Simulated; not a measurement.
Several starts with the same atoms were relaxed. C2H6Si. Multiplicity 1 throughout.

A. [CH][SiH2]C
B. C1C[SiH2]1
C. [CH]C[SiH3]
D. C[Si]C
E. CC=[SiH2]
F. CC[SiH]
G. C=[SiH]C

Question: From which guess does PBE/def2-TZVP, restricted reach the lowest energy?

Answer: C (final structure: C=C[SiH3]; Cs).

|  | first stationary point | final structure | point group | ΔE (kcal/mol) |
|---|---|---|---|---|
| A | minimum | CC=[SiH2] | Cs | 14.8 |
| B | minimum | same bonds | C2v | 4.3 |
| C | minimum | C=C[SiH3] | Cs | 0.0 |
| D | saddle of order 1 or more (C2v; mode on H; against the end: another conformation, C–Si–C–H torsions 58/180° against 35/81/163°) | same bonds | C2 | 7.6 |
| E | first-order saddle (Cs; mode on H; against the end: another conformation, H–C–C–Si torsions 60/180° against 0/121°) | same bonds | Cs | 14.8 |
| F | minimum | same bonds | C1 | 21.4 |
| G | minimum | same bonds | Cs | 4.7 |

A symmetric start tends to keep its symmetry and may stop on a saddle point; such points were followed down their imaginary modes. ΔE is the electronic energy of the final structure above the lowest one found. Bonds are judged by distance (1.2 times the sum of covalent radii, 1.32 for bridging hydrogen, 1.5 where pieces are held stiffly; atoms across a flat four-ring of two O, N, S or halogen bridges, and doubly bridged s-block atoms, are not joined). An optimiser finds the nearest stationary point, so a lower structure may exist. Each isomer stands in the conformation that its start led to.
